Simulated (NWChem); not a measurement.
Ionisation of C₂H₅S

```
C
H 1 1.1074
H 1 1.1095 2 108.26
C 1 1.4702 2 113.68 3 126.27
H 4 1.1008 1 120.17 2 -163.78
H 4 1.1014 5 117.74 1 165.99
S 1 1.8903 2 107.80 3 -109.56
H 7 1.3626 1 95.54 2 -62.62
```
Charge 0, spin multiplicity 2.

Program: NWChem. All single points use one geometry, from UPBE/def2-SVP, a minimum by its harmonic frequencies. It is one conformer; others weren't searched.

Basis set: def2-TZVP. The species with one electron less has spin multiplicity 1 and keeps the geometry of the parent. Δ marks differences of total energies (open shells unrestricted). −ε marks an orbital energy of the parent. That orbital need not have the symmetry of the hole or added electron in the Δ rows. That singlet is a closed-shell solution.

B3LYP has NWChem's definition, with VWN1-RPA local correlation. The structure started from a generated list of species. No SCF solution was tested for a lower state.

Problem. For the first vertical ionisation energy, −ε(alpha HOMO) of B3LYP gives 5.84 eV and −ε(alpha HOMO) of PBE0 gives 6.15 eV. What do −ε(alpha HOMO) of PBE, ΔPBE0, ΔB3LYP give?

Solution. −ε(alpha HOMO) of PBE: 4.86 eV; ΔPBE0: 8.42 eV; ΔB3LYP: 8.33 eV.
